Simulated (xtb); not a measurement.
The xtb input:
```
$ xtb mol.xyz --gfn 2 --uhf 1 --opt vtight --json

# file mol.xyz
7

C     -0.90648899     0.23457989     0.15302809
C      0.57642380     0.09264310     0.17294004
Cl    -1.66664410    -1.33406638     0.15988453
H     -1.25084305     0.82229629    -0.76933367
H      1.06732592     1.10565985     0.09210857
H      1.00222305    -0.44612343     1.01089997
H      0.95284979    -0.45650949    -0.83098375
```

Problem. What does this run give for the total energy at the end of the optimisation, dipole moment?

Solution. 
```json
{
 "total_energy_at_the_end_of_the_optimisation": "-10.7936 Eh",
 "dipole_moment": "1.50 D"
}
```
